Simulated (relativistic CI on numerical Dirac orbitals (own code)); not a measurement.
**Level scheme of Fr³¹⁺**

Calculated at this level of theory: Dirac-Coulomb-Breit CI, orbitals from a KLI potential per configuration, model QED (radiative potential, 1s self-energy scaled to tabulated hydrogen-like ionisation energies), unscaled Slater integrals (own radial code, finite nucleus).

Configuration list (outside the closed core [Ar] 3d10): 4s2.4p6.4d10.4f10, 4s2.4p6.4d10.4f9.5s, 4s2.4p6.4d9.4f11, 4s2.4p6.4d10.4f8.5s2, 4s2.4p6.4d10.4f9.5p, 4s2.4p6.4d8.4f12, 4s2.4p6.4d10.4f8.5s.5p, 4s2.4p5.4d10.4f11, 4s2.4p6.4d9.4f10.5s, 4s.4p6.4d10.4f11, 4s2.4p4.4d10.4f12, 4s2.4p6.4d10.4f9.6s, 4p6.4d10.4f12, 4s.4p6.4d9.4f12, 4s.4p5.4d10.4f12. Levels of other configurations are missing.

```csv
No.,Configuration,Term,J,E (cm⁻¹),%,Next component (%),Lifetime (s)
41,4s2.4p6.4d10.4f10,5G,2,184228.7,27,24 1D,9.48e-05
42,4s2.4p6.4d10.4f10,5G,4,184631.8,62,22 3F,8.00e-05
43,4s2.4p6.4d10.4f10,5D,1,187359.0,55,24 3P,1.79e-04
44,4s2.4p6.4d10.4f10,3G,3,187895.7,31,30 3F,1.98e-04
45,4s2.4p6.4d10.4f10,3M,9,191620.6,83,17 3L,1.74e-04
46,4s2.4p6.4d10.4f10,3H,5,193301.1,55,19 3G,2.19e-04
47,4s2.4p6.4d10.4f10,3G,4,194107.5,32,18 3F,1.63e-04
48,4s2.4p6.4d10.4f10,3K,6,194167.4,45,43 3H,1.44e-04
49,4s2.4p6.4d10.4f10,3P,0,195844.0,59,39 5D,2.27e-04
50,4s2.4p6.4d10.4f10,5D,3,206005.1,45,26 3G,1.72e-04
51,4s2.4p6.4d10.4f10,3F,2,208231.8,40,21 5D,1.49e-04
52,4s2.4p6.4d10.4f10,3K,7,210700.5,53,32 3L,1.96e-04
53,4s2.4p6.4d10.4f10,3I,5,210732.5,43,31 3H,1.44e-04
54,4s2.4p6.4d10.4f10,3K,8,215153.5,48,41 1L,2.41e-04
55,4s2.4p6.4d10.4f10,3H,5,217388.8,46,20 3G,6.06e-05
56,4s2.4p6.4d10.4f10,3F,4,217524.5,48,28 3H,1.18e-04
57,4s2.4p6.4d10.4f10,3I,6,222939.6,50,28 3H,1.34e-04
58,4s2.4p6.4d10.4f10,3G,3,226663.6,52,32 3F,1.25e-04
59,4s2.4p6.4d10.4f10,3P,2,230064.0,36,26 5D,6.65e-05
60,4s2.4p6.4d10.4f10,3H,4,237889.6,31,30 3G,1.58e-04
61,4s2.4p6.4d10.4f10,1N,10,238228.2,90,10 3M,2.59e-04
62,4s2.4p6.4d10.4f10,1I,6,239081.7,44,22 3I,5.36e-04
63,4s2.4p6.4d10.4f10,3H,5,239164.6,53,26 3G,6.61e-05
64,4s2.4p6.4d10.4f10,3M,8,239379.7,38,32 1L,1.65e-04
65,4s2.4p6.4d10.4f10,3D,1,239682.4,50,28 5F,6.85e-05
66,4s2.4p6.4d10.4f10,1D,2,243325.1,36,28 3D,1.23e-04
67,4s2.4p6.4d10.4f10,3F,3,247125.6,51,21 3G,9.99e-05
68,4s2.4p6.4d10.4f10,3G,4,248189.0,39,20 3H,9.37e-05
69,4s2.4p6.4d10.4f10,3K,6,248393.4,55,36 3H,9.24e-05
70,4s2.4p6.4d10.4f10,3H,4,253132.3,40,20 3G,9.10e-05
```

Energies count from the lowest computed level; lifetimes are radiative, by E1, M1, E2, M2 decay to levels of this space only.

The mean weight of the leading LS term, summed over parents, in these 30 levels is 48 %, and that of the leading jj configuration (from the same eigenvectors) 69 %, so jj coupling describes them better and the LS labels are nominal.

At this charge energies of transitions that change n are usually good to better than 1 %, and those within a shell (Δn = 0) to a few per cent. Terms inside the open d or f shell come out 10 to 20 % too wide with unscaled integrals.

LS names give the leading component of a level, which can be under half, so a name can repeat, a term be missing and a line seem to break the LS rules.

The calculation behind this took 17 s (wall time) on one thread (processor not recorded).
